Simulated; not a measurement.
Valence configurations of Np IV (all share [Rn]). All-electron calculation, scalar-relativistic Kohn-Sham, LDA (Slater exchange, Perdew-Wang correlation), spin-polarised, spherical densities, finite nucleus; open shells are filled with parallel spins first (spin-orbit coupling, left out, can overturn this in heavy ions); Fermi nuclear charge, rms radius 5.7436 fm. Program: a radial shooting solver on a logarithmic mesh with Libxc functionals. Energies are relative to 5f4; eigenvalues in eV for spin up.

valence,E (eV),moment (Bohr magnetons),e(5f),e(6d),e(7p),e(7s)
5f4,0.000,4,-28.183,-,-,-
5f3 6d1,6.107,4,-31.831,-24.750,-,-
5f3 7s1,7.170,4,-33.664,-,-,-24.888
5f2 6d2,14.356,4,-35.626,-26.298,-,-
5f2 7s2,18.793,2,-39.427,-,-,-26.286
5f2.5 7p1.5,22.379,4,-38.369,-,-20.003,-
5f2 6d1 7p1,22.970,4,-38.784,-28.505,-19.600,-
5f2 7p2,32.240,4,-41.895,-,-20.926,-
5f1 6d2 7p1,34.523,4,-42.766,-30.047,-20.131,-
5f1 6d1 7s1 7p1,37.324,4,-44.749,-31.305,-20.845,-28.344

NIST lists [Rn] 5f4 as the ground configuration; this level of theory agrees among the configurations tried. The energies are those of spherical high-spin densities, not of single terms.

Timing: 10 timed runs behind this needed 0.33 to 0.36 s of wall time each (median 0.34 s), on one thread (processor not recorded).
